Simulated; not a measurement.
All-electron atom: Tl IV in [Xe] 4f14 5d10. All-electron calculation, scalar-relativistic Kohn-Sham, TASK exchange with Perdew-Wang LDA correlation, spin-polarised, spherical densities, finite nucleus; meta-GGA in the generalised Kohn-Sham scheme; Fermi nuclear charge, rms radius 5.4759 fm. Program: a radial shooting solver on a logarithmic mesh with Libxc functionals.

Radial electron density D(r) = 4 pi r^2 rho(r):

| r (bohr) | D(r) (e/bohr) |
|---|---|
| 0.00151 | 20.91 |
| 0.001744 | 25.38 |
| 0.00203 | 30.95 |
| 0.002345 | 37.09 |
| 0.002708 | 44.08 |
| 0.003153 | 52.36 |
| 0.003641 | 60.97 |
| 0.004239 | 70.65 |
| 0.004895 | 80.07 |
| 0.005699 | 89.78 |
| 0.006581 | 98.20 |
| 0.007662 | 105.6 |
| 0.008849 | 110.5 |
| 0.01022 | 112.8 |
| 0.0119 | 112.4 |
| 0.01374 | 109.6 |
| 0.01599 | 105.2 |
| 0.01847 | 101.4 |
| 0.0215 | 100.1 |
| 0.02483 | 103.2 |
| 0.02891 | 112.2 |
| 0.03339 | 125.0 |
| 0.03856 | 139.0 |
| 0.04489 | 150.2 |
| 0.05184 | 152.9 |
| 0.06036 | 146.1 |
| 0.0697 | 133.7 |
| 0.08115 | 122.1 |
| 0.09371 | 119.9 |
| 0.1091 | 128.3 |
| 0.126 | 139.6 |
| 0.1455 | 142.5 |
| 0.1694 | 129.2 |
| 0.1956 | 105.7 |
| 0.2278 | 84.81 |
| 0.263 | 79.94 |
| 0.3062 | 88.16 |
| 0.3536 | 95.05 |
| 0.4117 | 89.01 |
| 0.4754 | 71.02 |
| 0.5491 | 50.22 |
| 0.6392 | 34.49 |
| 0.7382 | 27.46 |
| 0.8594 | 24.53 |
| 0.9925 | 21.92 |
| 1.155 | 17.65 |
| 1.334 | 12.78 |
| 1.553 | 8.019 |
| 1.794 | 4.565 |
| 2.072 | 2.277 |
| 2.412 | 0.9256 |
| 2.786 | 0.3316 |
| 3.243 | 0.09189 |
| 3.745 | 0.02176 |
| 4.36 | 0.003547 |
| 5.035 | 0.0004562 |

D(r) has 4 maxima, at r = 0.0108, 0.0502, 0.140, 0.359 bohr, and minima at 0.0210, 0.0900, 0.255 bohr, inside which lie 1.88, 11.01, 29.97 electrons.

Run time: the calculation behind this took 0.3 s (wall time) on one thread (processor not recorded).
